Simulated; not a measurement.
Starting geometry of a relaxation: [HfCl3(OH)]+ (intended: bonds Hf1–Cl2, Hf1–Cl3, Hf1–Cl4, Hf1–O5, O5–H6), every atom displaced at random, sigma 0.40 A.

```xyz
6

Hf     0.7794     0.0348    -0.2191
Cl     2.5243     1.3198    -1.0467
Cl     0.6627    -0.6423     2.2611
Cl     0.0935    -1.9689    -1.0395
O     -1.6787     0.6704     0.0965
H     -2.3812     0.5862    -0.0524
```
Charge +1, spin multiplicity 2.

What does the optimisation end at, by PBE0/def2-TZVP with def2 ECPs, unrestricted?

After 18 energy evaluations the energy has fallen by 446.2 kJ/mol and the intended bonds are there. The end point (C1): minimum.

Final geometry:
Bond lengths (Å): Hf1–Cl2 2.282, Hf1–Cl3 2.422, Hf1–Cl4 2.280, Hf1–O5 1.961, O5–H6 0.967; angles (°): Cl2–Hf1–Cl3 117.2, Cl2–Hf1–Cl4 115.4, Cl2–Hf1–O5 113.9, Cl3–Hf1–Cl4 116.3, Cl3–Hf1–O5 70.4, Cl4–Hf1–O5 116.1, Hf1–O5–H6 161.4.

Another start of this set ends 34.81 kJ/mol lower at this level (same bonds; that end against this one: Cl–Hf 2.29/2.42 against 2.28/2.42 Å; Hf–O 1.85 against 1.96 Å; sorted bond angles differing by up to 47°, perhaps another electronic state; Cs). At the end point <S²> = 0.76. Spin–orbit coupling is left out, which matters for heavy atoms. The multiplicity was held at 2; other spin states were not compared, and one may lie lower. Bonds are judged by distance (1.2 times the sum of covalent radii, 1.32 for bridging hydrogen, 1.5 where pieces are held stiffly; atoms across a flat four-ring of two O, N, S or halogen bridges, and doubly bridged s-block atoms, are not joined).
